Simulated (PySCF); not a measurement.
# C₆ coefficients of unlike pairs at UHF

Calculated with PySCF 2.14 from the dipole response of each species, C₆(A,B) = (3/π) ∫ α_A(iu) α_B(iu) du, in atomic units, from isotropic polarisabilities. For ions this is the dispersion term alone; charge-induced terms of lower order in 1/R come first.

```tsv
species	configuration	basis	relativity	α (bohr³)	C₆ (like pair)
V²⁺	[Ar] 3d3 (4F)	dyall-av2z (16s12p7d2f)	none	3.837	11.53
Ru⁺	[Kr] 4d7 (4F)	aug-cc-pVTZ-DK (9s8p6d3f2g)	spin-free X2C	13.25	83.13
Br⁻	[Kr] (1S)	aug-cc-pVQZ-PP with one added diffuse shell each of s, p, d, f, g type with ECP10MDF (8s7p6d4f3g)	core potential	43.36	455.6
Rn⁺	[Xe] 4f14 5d10 6s2 6p5 (2P)	aug-cc-pwCVTZ-PP with ECP60MDF (8s7p6d4f1g)	core potential	21.61	219.8
```

Task: Estimate C₆ for Rn⁺ with Br⁻.

Result: The integral gives 304.3. The combination rule 2 C_A C_B / (C_A α_B/α_A + C_B α_A/α_B) gives 299.8 and the geometric mean 316.4.

No spin-orbit coupling is included.

The other pairs:

```json
{"pair": "Br⁻, V²⁺", "C₆": "62.89"}
{"pair": "Rn⁺, Ru⁺", "C₆": "134.8"}
{"pair": "Rn⁺, V²⁺", "C₆": "48.55"}
{"pair": "Ru⁺, V²⁺", "C₆": "30.30"}
{"pair": "Br⁻, Ru⁺", "C₆": "184.5"}
```
